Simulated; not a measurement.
Reactions of CH₈BNSSi, SMILES `BN(C)[SiH2]S`.

Calculated with an electronic-structure code (gas phase, PBE0-D4/def2-TZVP geometries, no zero-point term in ΔE). CBS: MP2 limit from def2 TZ/QZ plus the TZ coupled-cluster correction, frozen cores. This one scheme is used for every species. No spin–orbit coupling; open shells (•) take unrestricted orbitals. One conformer a species, not always the lowest.

(1) Order these by ΔE at CCSD(T)/CBS, lowest first. (Best estimate.)
A. `BN(C)[SiH2]S` → `B[N]C`• + `[SiH2]S`•
B. `BN(C)[SiH2]S` + CH₄ → `BN(C)[SiH2]C` + H₂S
C. `BN(C)[SiH2]S` + H–F → `BN(C)[SiH2]F` + H₂S
D. `BN(C)[SiH2]S` + `CCN[SiH3]` → `BCN[SiH3]` + `CN(C)[SiH2]S`
E. `BN(C)[SiH2]S` + HCl → `BN(C)[SiH2]Cl` + H₂S
F. `BN(C)[SiH2]S` + NH₃ → `BN(C)[SiH2]N` + H₂S
G. `BN(C)[SiH2]S` + H₂ → `BN(C)[SiH3]` + H₂S

Largest T1 diagnostic: 0.024, for `B[N]C`•.

Results:

(1) C (-21.0 kcal/mol), E (-11.8 kcal/mol), F (+0.3 kcal/mol), G (+9.4 kcal/mol), B (+14.4 kcal/mol), D (+40.3 kcal/mol), A (+107.0 kcal/mol).

Wall-clock times of runs on species here: PBE0-D4/def2-TZVP relaxation (17 runs), 0.15 s to 1.7 min each. They ran on 2 to 4 threads of various AMD EPYC, Arm Neoverse and Intel Xeon processors (where recorded). Some shared hosts; development build.
